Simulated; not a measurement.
Isolated molecules relaxed with PBE0-D4/def2-TZVP; ΔE leaves out vibrations. CCSD(T)/CBS adds triple-zeta CCSD(T) − MP2 to the extrapolated MP2 energy (def2 sets, frozen cores). This one scheme is used for every species. DFT in def2-TZVPP. For Se outer-core shells are correlated without core-valence functions, which leaves a few kJ/mol of doubt a bond. Scalar relativity is left out up to krypton. One conformer a species, not always the lowest.

Reaction (substitution at a C–B bond): `CCB[SeH]` + `OB(O)O` → `CCOB(O)O` + `B[SeH]`

`CCB[SeH]`:

```xyz
11

C    -1.149   -0.406   -0.891
C     0.228   -0.412   -0.228
B     0.285    0.371    1.119
Se    1.713    1.517    1.679
H    -1.439    0.603   -1.192
H    -1.165   -1.033   -1.786
H    -1.917   -0.777   -0.209
H     0.998   -0.086   -0.934
H     0.489   -1.449    0.035
H    -0.588    0.281    1.934
H     2.544    1.390    0.471
```

`OB(O)O`:

```xyz
7

O     0.716    1.107   -0.359
B     0.000    0.000    0.000
O     0.114   -1.152   -0.725
O    -0.830    0.045    1.084
H     1.260    0.951   -1.134
H    -0.436   -1.857   -0.375
H    -0.825    0.906    1.509
```

`CCOB(O)O`:

Cartesian coordinates in Å:
```
C -1.953 0.260 -0.732
C -0.485 -0.077 -0.740
O 0.033 0.090 0.572
B 1.356 -0.106 0.825
O 2.211 -0.466 -0.178
O 1.834 0.058 2.097
H -2.110 1.294 -0.417
H -2.375 0.136 -1.732
H -2.496 -0.393 -0.045
H 0.060 0.571 -1.435
H -0.325 -1.110 -1.067
H 3.110 -0.568 0.142
H 1.139 0.310 2.709
```

`B[SeH]`:

```xyz
5

B    -0.245    0.220   -0.546
Se   -0.293   -0.160    1.313
H     0.713   -0.040   -1.200
H    -1.225    0.727   -0.996
H     1.050   -0.747    1.429
```

CCSD(T)/CBS gives +0.84 eV.

(1) Another level gave +0.69 eV. Which?
A. HF/def2-TZVPP
B. PBE0-D4/def2-TZVPP
C. ωB97M-V/def2-TZVPP
D. ωB97X-V/def2-TZVPP

Largest T1 diagnostic among the species: 0.013.

Answers

(1) A. HF/def2-TZVPP 0.69, ωB97X-V 0.77, PBE0-D4 0.86, ωB97M-V 0.81 eV.

In def2-TZVPP, CCSD(T) changes the Hartree–Fock value by +0.12 eV (the triples alone add +0.01 eV) and MP2 changes it by +0.20 eV.

CCSD(T)/CBS has its own doubt, a few kJ/mol and more with outer-core shells, so smaller differences from it don't rank the levels.

Wall times of runs on species here (5 to 13 atoms): PBE0-D4/def2-TZVPP single point (4 runs), 1.2 to 3 s each on 2 to 4 threads, plus one NVIDIA H100 GPU for one of the runs; B97M-V/def2-TZVPP single point, 4.7 s on 2 threads; CCSD(T)/def2-TZVPP single point (4 runs), 3.5 s to 2.5 min each on 2 to 4 threads, plus one NVIDIA H100 GPU for 2 of the runs; PBE0-D4/def2-TZVP vibrational analysis, 31 s on 2 threads. They ran on AMD EPYC 7R13 or Arm Neoverse V1 (where recorded). Some hosts and some GPUs were shared, so the times are rough. The program was a development build.
